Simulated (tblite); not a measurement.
C6H7OS (doublet state).
Geometry (GFN2-xTB, Å), atoms numbered from 1 in this order:
```xyz
15
C6H7OS angstrom
C      2.469   -1.222   -0.436
C      1.504   -0.533   -0.596
C      0.325    0.305   -0.721
C      0.473    1.717   -0.134
S     -1.210    1.582    0.687
O     -1.142    1.762    2.137
C     -0.800   -0.076    0.187
C     -1.550   -1.334    0.278
H      3.320   -1.823   -0.317
H      0.034    0.324   -1.782
H      1.246    1.779    0.626
H      0.561    2.532   -0.845
H     -2.176   -1.501   -0.608
H     -2.195   -1.324    1.155
H     -0.862   -2.180    0.346
```

Computed geometry: GFN2-xTB, gas phase. This method treats the open shell by occupation alone, without spin polarisation.

Take the most abundant isotopes and a rigid rotor. The values belong to one conformer with, in the numbering `[CH:1]#[C:2][C@@H:3]1[CH2:4][S@:5](=[O:6])[C:7]1[CH3:8]`, C2–C3–C4–S5 -135°, C3–C4–S5–O6 122°, C4–S5–C7–C8 -177°, C2–C3–C7–S5 136°.

(1) What are A, B and C (GHz)?

(2) What kind of rotor is it?

(3) What does the inertial defect say?

(4) Give the other two planar moments, Paa and Pbb, and the rms extents of the mass along the axes.

## Answers

(1) Ia = 170.10, Ib = 394.24, Ic = 481.53 u·Å²; 505379 MHz·u·Å²/I gives 2971, 1282 and 1050 MHz, that is A = 2.9711, B = 1.2819, C = 1.0495 GHz.

(2) An asymmetric top: κ = (2 × 1282 − 2971 − 1050)/(2971 − 1050) = -0.76.

(3) Not planar: Δ = Ic − Ia − Ib = -82.81 u·Å². For a rigid frame Δ = −2 Σ m c², so Σ m c² = 41.40 u·Å² lies off the ab plane: 8.02 from hydrogen and 33.38 from heavier atoms. The atom farthest from that plane is 1.75 Å away.

(4) Paa = Σ m a² = (Ib + Ic − Ia)/2 = 352.83 and Pbb = Σ m b² = (Ia + Ic − Ib)/2 = 128.70 u·Å². With the mass M = 127.02 u, the rms extents √(P/M) along a, b and c are 1.67, 1.01, 0.57 Å.

For this open shell read J as N, the rotation without spin; fine and hyperfine splittings come on top. Its GFN2-xTB frequencies are all real (lowest 57 cm⁻¹). No vibrational averaging or centrifugal distortion is included, and the geometry carries the error of its method.

Wall times with 15 atoms in the input: GFN2-xTB geometry optimisation, 0.54 s; GFN2-xTB harmonic vibrations run, 0.69 s. They ran on one thread of Intel Xeon at 2.7 GHz. Each time covers all that its run computed. The hosts were shared with other jobs, which can slow a run.
